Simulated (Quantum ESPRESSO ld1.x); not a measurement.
At II, 84 electrons, occupied as [Hg] 6p4. All-electron calculation, non-relativistic Kohn-Sham, PBEsol, spin-unpolarised, spherical densities, point nucleus; relativity is left out, which matters for an element this heavy. Program: ld1.x of Quantum ESPRESSO 7.5. Some entries of the table are withheld. Estimate them.

| orbital | occ. | eigenvalue (hartree) | r(max) (bohr) | <1/r> (bohr^-1) |
|---|---|---|---|---|
| 1s | 2 | -3128.85 | 0.012 | 84.43 |
| 2s | 2 | -532.284 | 0.064 | 19.94 |
| 2p | 6 | -513.409 | 0.050 | 19.99 |
| 3s | 2 | -129.390 | (1) | 7.787 |
| 3p | 6 | (2) | 0.164 | 7.748 |
| 3d | 10 | -103.376 | 0.128 | 7.689 |
| 4s | 2 | -30.1589 | 0.385 | 3.460 |
| 4p | 6 | (3) | 0.382 | (4) |
| 4d | 10 | -18.6198 | 0.373 | 3.212 |
| 4f | 14 | -8.37798 | 0.323 | 2.928 |
| 5s | 2 | -5.77681 | 0.823 | 1.522 |
| 5p | 6 | -4.34869 | 0.857 | 1.423 |
| 5d | 10 | -1.96245 | 0.958 | (5) |
| 6s | 2 | -0.85243 | 1.92 | 0.5905 |
| 6p | 4 | -0.53228 | 2.18 | 0.4989 |
| 7s | 0 | -0.17386 | 4.94 | 0.2283 |
| 6d | 0 | (6) | 3.39 | 0.2947 |
| 5f | 0 | -0.03579 | 11.0 | 0.1011 |

Answer. 
(1) 3s r(max) (bohr): 0.174
(2) 3p eigenvalue (hartree): -120.322
(3) 4p eigenvalue (hartree): -26.1151
(4) 4p <1/r> (bohr^-1): 3.378
(5) 5d <1/r> (bohr^-1): 1.184
(6) 6d eigenvalue (hartree): -0.15244

The run behind this needed 1.1 s on one thread (processor not recorded).
